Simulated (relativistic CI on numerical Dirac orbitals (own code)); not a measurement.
## Radial parameters of Rg LXXXVI

These numbers are calculated, not measured: Dirac-Coulomb-Breit CI, separate exchange-only KLI orbitals for each configuration, a model potential for QED, unscaled Slater integrals (own radial code, finite nucleus).

Slater integrals F^k, G^k are unscaled and averaged over j, outside the closed core [Ne]; ζ comes from projecting the Hamiltonian with its Breit term on Σ l·s of the shell.

- 3s2.3p6.3d8: F^2(3d,3d) = 972380, F^4(3d,3d) = 627280, ζ(3d) = 1.4898e+06 cm⁻¹; <r>(3d) = 0.1046, <r^2>(3d) = 0.01269 (bohr units).
- 3s2.3p5.3d9: ζ(3p) = 1.4121e+07, F^2(3p,3d) = 858350, G^1(3p,3d) = 924660, G^3(3p,3d) = 609830, ζ(3d) = 1.4837e+06 cm⁻¹; <r>(3p) = 0.112, <r^2>(3p) = 0.01477, <r>(3d) = 0.1046, <r^2>(3d) = 0.0127 (bohr units).
- 3s2.3p4.3d10: F^2(3p,3p) = 835980, ζ(3p) = 1.4124e+07 cm⁻¹; <r>(3p) = 0.112, <r^2>(3p) = 0.01478 (bohr units).

Problem. Give the Racah parameters of the d shell in 3s2.3p6.3d8.

Solution. B = F²/49 − 5F⁴/441 = 12732 cm⁻¹ and C = 35F⁴/441 = 49784 cm⁻¹.

Averages of the first 10 configurations, taken without configuration mixing, which lowers the lowest level and can move excited configurations by several eV; other configurations of the list can lie among them:

```json
{"Configuration": "3s2.3p6.3d8", "Parity": "even", "States": "45", "Average energy above the lowest level (eV)": "381.1"}
{"Configuration": "3s2.3p5.3d9", "Parity": "odd", "States": "60", "Average energy above the lowest level (eV)": "2179.2"}
{"Configuration": "3s2.3p4.3d10", "Parity": "even", "States": "15", "Average energy above the lowest level (eV)": "3991.2"}
{"Configuration": "3s.3p6.3d9", "Parity": "even", "States": "20", "Average energy above the lowest level (eV)": "4390.9"}
{"Configuration": "3p6.3d10", "Parity": "even", "States": "1", "Average energy above the lowest level (eV)": "8420.4"}
{"Configuration": "3s2.3p6.3d7.4s", "Parity": "even", "States": "240", "Average energy above the lowest level (eV)": "4616.4"}
{"Configuration": "3s.3p5.3d10", "Parity": "odd", "States": "12", "Average energy above the lowest level (eV)": "6186.0"}
{"Configuration": "3s2.3p6.3d7.4p", "Parity": "odd", "States": "720", "Average energy above the lowest level (eV)": "5458.1"}
{"Configuration": "3s2.3p6.3d7.4d", "Parity": "even", "States": "1200", "Average energy above the lowest level (eV)": "6149.5"}
{"Configuration": "3s2.3p4.3d9.4s", "Parity": "even", "States": "300", "Average energy above the lowest level (eV)": "8199.9"}
```

Cost: the calculation behind this took 1.7 s of wall time on one thread (processor not recorded).
